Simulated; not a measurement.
`[CH3][Al]([NH2])[SH]` + H₂O → `[CH3][Al]([NH2])[OH]` + H₂S  (formal hydrolysis of the Al–S bond)

Isolated molecules relaxed with PBE0-D4/def2-TZVP; ΔE leaves out vibrations. CCSD(T)/CBS adds triple-zeta CCSD(T) − MP2 to the extrapolated MP2 energy (def2 sets, frozen cores). This one scheme is used for every species. Functionals use def2-TZVPP. One conformer a species, not always the lowest.

`[CH3][Al]([NH2])[SH]`:

```xyz
10

C     1.301    0.744    0.879
Al   -0.148    0.109   -0.248
N    -0.939   -1.448    0.021
S    -0.839    1.365   -1.911
H     0.989    1.615    1.464
H     2.162    1.056    0.280
H     1.641   -0.022    1.580
H    -0.686   -2.086    0.758
H    -1.696   -1.830   -0.522
H    -1.787    0.497   -2.300
```

H₂O:

Cartesian coordinates in Å:
```
O 0.010 0.383 -0.069
H 0.537 -0.301 -0.488
H -0.548 -0.082 0.558
```

`[CH3][Al]([NH2])[OH]`:

```xyz
10

C     0.358    1.590   -0.289
Al   -0.056   -0.206    0.319
N    -0.297   -1.543   -0.817
O    -0.187   -0.474    1.994
H     1.273    1.961    0.182
H    -0.440    2.288   -0.018
H     0.492    1.642   -1.372
H    -0.232   -1.447   -1.817
H    -0.518   -2.495   -0.578
H    -0.393   -1.315    2.395
```

H₂S:

Z-matrix (Å, degrees):
```
S
H 1 1.341
H 1 1.341 2 92.3
```

```
          level  ΔE (kcal/mol)
         B97M-V           -5.1
        LC-ωPBE           -5.0
 MP2/def2-TZVPP           -4.8
CCSD/def2-TZVPP           -5.7
```

Problem. What does CCSD(T)/CBS give? (An estimate is asked.)

Solution. Computed: -4.4 kcal/mol. The listed levels differ from it by -0.7, -0.6, -0.4, -1.3 kcal/mol.

Largest T1 diagnostic among the species: 0.011.

At CCSD(T), def2-SVP lies −2.1 kcal/mol from the extrapolated value and def2-TZVPP −0.8 kcal/mol. In def2-TZVPP, CCSD(T) changes the Hartree–Fock value by +1.4 kcal/mol (the triples alone add +0.5 kcal/mol) and MP2 changes it by +1.8 kcal/mol. The D4 term adds +1.0 kcal/mol with B3LYP and +0.6 kcal/mol with PBE0; it sums over pairs of atoms, weighted by their polarisabilities, and B3LYP, whose exchange is more repulsive, gets the larger term.

B3LYP here is the variant with VWN-RPA as its local correlation; programs differ in this.

CCSD(T)/CBS has its own doubt, a few kJ/mol and more with outer-core shells, so smaller differences from it don't rank the levels.

Wall times of runs on species here (3 to 10 atoms): PBE0-D4/def2-TZVPP single point (4 runs), 0.2 to 4.9 s each on 2 threads; CCSD(T)/def2-SVP single point (4 runs), 0.15 to 4.6 s each on 2 threads; CCSD(T)/def2-TZVPP single point (4 runs), 0.3 to 60 s each on 2 threads, plus one NVIDIA H100 GPU for one of the runs; LC-wPBE/def2-TZVPP single point, 5.5 s on 2 threads; PBE0-D4/def2-TZVP relaxation (4 runs), 0.6 s to 3.3 min each on 2 threads; PBE0-D4/def2-TZVP vibrational analysis (4 runs), 0.8 s to 3.5 min each on 2 threads. The processor wasn't recorded. Some GPUs were shared with other jobs. The program was a development build.
